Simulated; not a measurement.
A set of 12 reactions (ligand exchange), with CCSD(T)/CBS values in kJ/mol:

| reaction | ΔE |
| --- | --- |
| `[CH3][AlH][SiH2]S` + CH₃SH → `CS[SiH2]S` + `[CH3][AlH2]` | -60.5 |
| `[NH2][Al]([F])[Br]` + HCl → `[NH2][Al]([F])[Cl]` + HBr | 0.5 |
| `CB[NH][AlH2]` + H₂Te → `CB[TeH]` + `[NH2][AlH2]` | 37.5 |
| `[F][Mg][O][SiH3]` + `[OH][GeH]` → `[SiH3][O][GeH]` + `[OH][Mg][F]` | 29.9 |
| `[SiH3]O[AsH2]` + `CCB(O)S` → `CCB(S)O[SiH3]` + `O[AsH2]` | 6.0 |
| `OC(F)=C=N[SiH3]` + `[AlH2][SeH]` → `[AlH2][Se][SiH3]` + `N=C=C(O)F` | -17.2 |
| `C[CH2][SbH][SiH3]` + `[OH][Mg][Cl]` → `[SiH3][O][Mg][Cl]` + `C[CH2][SbH2]` | -85.8 |
| `BN([SiH3])[CH2][AlH2]` + `CB(N)F` → `CB(F)[NH][AlH2]` + `BN(C)[SiH3]` | -84.6 |
| `[CH3][AlH][S][GeH3]` + `N=C=O` → `[CH3][AlH][N]=C=O` + `[SH][GeH3]` | -22.4 |
| `O[SiH2]P[SiH3]` + `O[SiH](O)S` → `O[SiH2]S[SiH](O)O` + `[SiH3]P` | -52.4 |
| `[F][GaH][ZnH]` + `BNC` → `B[N](C)[ZnH]` + `[F][GaH2]` | 28.5 |
| `OB1CO1` + `BO` → `BOB1CO1` + H₂O | 21.8 |

Isolated molecules relaxed with PBE0-D4/def2-TZVP; ΔE leaves out vibrations. CCSD(T)/CBS is the MP2 limit (def2-TZVPP, def2-QZVPP) plus CCSD(T) − MP2 in def2-TZVPP, frozen cores. This one scheme is used for every species. DFT in def2-TZVPP. B3LYP here is the variant with VWN-RPA as its local correlation; programs differ in this. def2 core potentials past Kr. For As, Br, Ga, Ge, Mg, Sb, Se, Te outer-core shells are correlated without core-valence functions, which leaves a few kJ/mol of doubt a bond. Scalar relativity is left out up to krypton. Each species was taken in one conformer, which may not be the lowest. Close contacts that the SMILES don't draw, and that count in the energies: H···Al 1.95 Å in `CB[NH][AlH2]`; H···Al 1.95 Å in `BN([SiH3])[CH2][AlH2]`; Al···F 2.01 Å in `CB(F)[NH][AlH2]`.

**Question.** Give the mean, mean absolute and largest difference (level minus CCSD(T)/CBS, kJ/mol) for: B3LYP-D4, ωB97X-V, ωB97M-V, B2PLYP, PBE, r2SCAN, B3LYP, HF/def2-TZVPP, MP2/def2-TZVPP, SCS-MP2/def2-TZVPP, CCSD(T)/def2-TZVPP, MP2/def2-QZVPP, HF/CBS(def2), CCSD/CBS(def2). (Best estimate.)

**Answer.** The calculation gave: 
| level | mean | mean absolute | largest |
| --- | --- | --- | --- |
| B3LYP-D4 | 1.3 | 3.8 | 8.7 |
| ωB97X-V | 0.9 | 2.7 | 7.8 |
| ωB97M-V | 0.9 | 3.8 | 10.9 |
| B2PLYP | 0.2 | 3.4 | -9.1 |
| PBE | 6.7 | 7.4 | 16.1 |
| r2SCAN | 1.8 | 2.4 | 9.7 |
| B3LYP | 2.2 | 6.2 | 14.2 |
| HF/def2-TZVPP | -2.8 | 8.4 | -28.4 |
| MP2/def2-TZVPP | -2.3 | 4.0 | -16.9 |
| SCS-MP2/def2-TZVPP | -2.3 | 4.7 | -12.4 |
| CCSD(T)/def2-TZVPP | 0.0 | 2.9 | -8.2 |
| MP2/def2-QZVPP | -2.5 | 3.4 | -13.1 |
| HF/CBS(def2) | -3.4 | 8.9 | -31.4 |
| CCSD/CBS(def2) | -0.2 | 1.6 | -4.8 |

The largest T1 diagnostic in the set is 0.018, for `N=C=O` (customary mark 0.02).

CCSD(T)/CBS is a level of theory with its own doubt, and the functionals carry their triple-zeta basis error, so these figures describe this set and don't rank the functionals.

Wall-clock times of runs on species here (2 to 15 atoms): PBE0-D4/def2-TZVPP single point (48 runs), 0.2 to 5.5 s each on 2 to 4 threads, plus one NVIDIA H100 GPU for 2 of the runs; wB97X-V/def2-TZVPP single point (48 runs), 0.5 to 16 s each on 2 to 4 threads, plus one NVIDIA H100 GPU for 2 of the runs; wB97M-V/def2-TZVPP single point (48 runs), 0.55 to 23 s each on 2 to 4 threads, plus one NVIDIA H100 GPU for 2 of the runs; CCSD(T)/def2-QZVPP single point (14 runs), 0.95 s to 6.2 min each on 2 to 4 threads, plus one NVIDIA H100 GPU for 3 of the runs; PBE0-D4/def2-TZVP relaxation (48 runs), 0.65 s to 3.1 min each on 2 to 4 threads, plus one NVIDIA H100 GPU for 2 of the runs; PBE0-D4/def2-TZVP vibrational analysis (41 runs), 0.8 s to 3.8 min each on 2 to 4 threads. They ran on various AMD EPYC, Arm Neoverse and Intel Xeon processors (where recorded). Some hosts and some GPUs were shared, so the times are rough. The program was a development build.
